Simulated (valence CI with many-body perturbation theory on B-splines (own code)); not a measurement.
# Lr⁷¹⁺ in three bases

Computed by relativistic CI+MBPT: four valence electrons over a frozen Dirac-Fock core [Ar] 3d10, radial functions for each j: 9 s, 9 p, 8 d, 6 f, 3 g, 1 h, with the one-electron correlation potential Σ1, the two-electron term Σ2, the three-electron term Σ3, Breit, model QED; selected CI, second order for the rest, scaled by the run's own slope (own B-spline code, finite nucleus).

The last digits are not significant, and no measured levels were compared; by estimate large intervals hold to a few tenths of a per cent, small ones and those within an open d or f shell to about a per cent.

The reference run has the lowest level (4s^2 4p1/2^2) J=0 and an ionisation energy of 5925.79 eV. Its largest variational space holds 19999 state functions.

Levels are named by their leading jj configuration (3d3/2^4 stands for four electrons in 3d with j = 3/2), which in mixed levels can hold well under half, so a name can repeat and another be missing.

Changed runs:
A. basis 6 s, 6 p, 5 d, 3 f, 1 g
B. basis 5 s, 5 p, 4 d, 2 f

Excitation energies of the reference run in cm⁻¹, and shifts in cm⁻¹:

| Level | Reference | A | B |
| --- | --- | --- | --- |
| (4s^2 4p1/2 4p3/2) J=1 | 4661450 | -182 | -638 |
| (4s^2 4p1/2 4p3/2) J=2 | 4713570 | -59 | -163 |
| (4s 4p1/2^2 4p3/2) J=2 | 6132270 | -190 | -580 |
| (4s 4p1/2^2 4p3/2) J=1 | 6312600 | -72 | -48 |
| (4s^2 4p1/2 4d3/2) J=2 | 6754240 | -83 | +81 |
| (4s^2 4p1/2 4d3/2) J=1 | 7007890 | +230 | +1492 |
| (4s^2 4p1/2 4d5/2) J=2 | 7791710 | -49 | +332 |
| (4s^2 4p1/2 4d5/2) J=3 | 7808120 | +88 | +909 |
| (4s 4p1/2^2 4d3/2) J=1 | 8241490 | -144 | +70 |
| (4s 4p1/2^2 4d3/2) J=2 | 8295470 | -15 | +583 |
| (4s 4p1/2^2 4d5/2) J=3 | 9244680 | -126 | +130 |
| (4s 4p1/2^2 4d5/2) J=2 | 9348960 | +136 | +1224 |
| Ionisation energy (eV) | 5925.79 | -0.06 | -0.19 |

Timing: 3 timed runs behind this took 24 to 48 s of wall time each, on one thread of Arm Neoverse V1. The hosts were shared with other jobs.
